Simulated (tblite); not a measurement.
Parent: `[CH3:1][NH:2][C:3](=[O:4])[CH2:5]/[CH:6]=[CH:7]\[SiH3:8]` with C1–N2–C3–O4 2°, N2–C3–C5–C6 66°, C3–C5–C6–C7 -108°, C5H11NOSi.

The geometries are computed with GFN2-xTB (gas phase). One conformer each, not checked by frequencies here.

```tsv
coordinate of the parent	value
C1–N2	1.442 Å
N2–C3	1.349 Å
C3=O4	1.211 Å
C3–C5	1.531 Å
C5–C6	1.493 Å
C6=C7	1.329 Å
C7–Si8	1.882 Å
C1–N2–C3	122.9°
N2–C3–O4	123.7°
N2–C3–C5	112.8°
O4–C3–C5	123.5°
C3–C5–C6	109.4°
C5–C6–C7	125.5°
C6–C7–Si8	127.2°
```

Question: How does the shared frame change in `[CH3:1][NH:2][C:3](=[S:4])[CH2:5]/[CH:6]=[CH:7]\[SiH3:8]` with C1–N2–C3–S4 -1°, N2–C3–C5–C6 -78°, C3–C5–C6–C7 -107°, C5H11NSSi? Atoms pair as C1 = C1, N2 = N2, C3 = C3, C5 = C5, C6 = C6, C7 = C7, Si8 = Si8 (parent first).

Answer: 
| parent | relative | value in the relative | change |
| --- | --- | --- | --- |
| C1–N2 | C1–N2 | 1.438 Å | -0.004 |
| N2–C3 | N2–C3 | 1.340 Å | -0.009 |
| C3–C5 | C3–C5 | 1.507 Å | -0.024 |
| C5–C6 | C5–C6 | 1.501 Å | +0.008 |
| C6=C7 | C6=C7 | 1.326 Å | -0.003 |
| C7–Si8 | C7–Si8 | 1.887 Å | +0.005 |
| C1–N2–C3 | C1–N2–C3 | 124.9° | +2.0 |
| N2–C3–C5 | N2–C3–C5 | 115.6° | +2.8 |
| C3–C5–C6 | C3–C5–C6 | 108.4° | -1.0 |
| C5–C6–C7 | C5–C6–C7 | 124.8° | -0.7 |
| C6–C7–Si8 | C6–C7–Si8 | 126.6° | -0.6 |

Of the parent's bonds, C3–C5 changes most (-0.024 Å). Bonds of the relative outside the shared frame: C3=S4 1.640 Å. Point group C1 → C1.

Question: How does the shared frame change in `[CH3:1][CH2:2][NH:3][C:4](=[O:5])[CH2:6]/[CH:7]=[CH:8]\[SiH3:9]` with C1–C2–N3–C4 116°, C2–N3–C4–O5 6°, N3–C4–C6–C7 70°, C4–C6–C7–C8 -110°, C6H13NOSi? Atoms pair as C1 = C2, N2 = N3, C3 = C4, O4 = O5, C5 = C6, C6 = C7, C7 = C8, Si8 = Si9 (parent first).

Answer: 
| parent | relative | value in the relative | change |
| --- | --- | --- | --- |
| C1–N2 | C2–N3 | 1.445 Å | +0.003 |
| N2–C3 | N3–C4 | 1.349 Å | 0.000 |
| C3=O4 | C4=O5 | 1.211 Å | 0.000 |
| C3–C5 | C4–C6 | 1.531 Å | 0.000 |
| C5–C6 | C6–C7 | 1.493 Å | 0.000 |
| C6=C7 | C7=C8 | 1.329 Å | 0.000 |
| C7–Si8 | C8–Si9 | 1.882 Å | 0.000 |
| C1–N2–C3 | C2–N3–C4 | 123.1° | +0.2 |
| N2–C3–O4 | N3–C4–O5 | 123.8° | +0.1 |
| N2–C3–C5 | N3–C4–C6 | 112.8° | 0.0 |
| O4–C3–C5 | O5–C4–C6 | 123.4° | -0.1 |
| C3–C5–C6 | C4–C6–C7 | 108.6° | -0.8 |
| C5–C6–C7 | C6–C7–C8 | 125.5° | 0.0 |
| C6–C7–Si8 | C7–C8–Si9 | 127.1° | -0.1 |

No shared bond changes by more than 0.004 Å. Bonds of the relative outside the shared frame: C1–C2 1.524 Å. Point group C1 → C1.

Question: How does the shared frame change in `[CH3:1][SiH2:2][NH:3][C:4](=[O:5])[CH2:6]/[CH:7]=[CH:8]\[SiH3:9]` with C1–Si2–N3–C4 66°, Si2–N3–C4–O5 1°, N3–C4–C6–C7 73°, C4–C6–C7–C8 -106°, C5H13NOSi2? Atoms pair as N2 = N3, C3 = C4, O4 = O5, C5 = C6, C6 = C7, C7 = C8, Si8 = Si9 (parent first).

Answer: 
```tsv
parent	relative	value in the relative	change
N2–C3	N3–C4	1.346 Å	-0.003
C3=O4	C4=O5	1.213 Å	+0.002
C3–C5	C4–C6	1.525 Å	-0.006
C5–C6	C6–C7	1.494 Å	+0.001
C6=C7	C7=C8	1.329 Å	0.000
C7–Si8	C8–Si9	1.881 Å	-0.001
N2–C3–O4	N3–C4–O5	120.9°	-2.8
N2–C3–C5	N3–C4–C6	115.6°	+2.8
O4–C3–C5	O5–C4–C6	123.5°	0.0
C3–C5–C6	C4–C6–C7	107.9°	-1.5
C5–C6–C7	C6–C7–C8	125.6°	+0.1
C6–C7–Si8	C7–C8–Si9	127.3°	+0.1
```

Of the parent's bonds, C3–C5 changes most (-0.006 Å). Bonds of the relative outside the shared frame: C1–Si2 1.894, Si2–N3 1.761 Å. Point group C1 → C1.

Question: How does the shared frame change in `[NH2:1][C:2](=[O:3])[CH2:4]/[CH:5]=[CH:6]\[SiH3:7]` with H–N1–C2–O3 2° and 177°, N1–C2–C4–C5 62°, C2–C4–C5–C6 -110°, C4H9NOSi? Atoms pair as N2 = N1, C3 = C2, O4 = O3, C5 = C4, C6 = C5, C7 = C6, Si8 = Si7 (parent first).

Answer: 
```csv
parent,relative,value in the relative,change
N2–C3,N1–C2,1.351 Å,+0.002
C3=O4,C2=O3,1.208 Å,-0.003
C3–C5,C2–C4,1.529 Å,-0.002
C5–C6,C4–C5,1.493 Å,0.000
C6=C7,C5=C6,1.329 Å,0.000
C7–Si8,C6–Si7,1.884 Å,+0.002
N2–C3–O4,N1–C2–O3,123.0°,-0.7
N2–C3–C5,N1–C2–C4,113.1°,+0.3
O4–C3–C5,O3–C2–C4,123.9°,+0.4
C3–C5–C6,C2–C4–C5,110.0°,+0.6
C5–C6–C7,C4–C5–C6,125.3°,-0.2
C6–C7–Si8,C5–C6–Si7,127.1°,-0.1
```

No shared bond changes by more than 0.004 Å. Point group C1 → C1.

Cost: 5 timed runs behind this (GFN2-xTB geometry optimisation; inputs of 16 to 22 atoms) needed 0.78 to 1.6 s of wall time each (median 1.1 s), on one thread of Arm Neoverse N1 or Arm Neoverse V1. The hosts were shared with other jobs, which can slow a run.
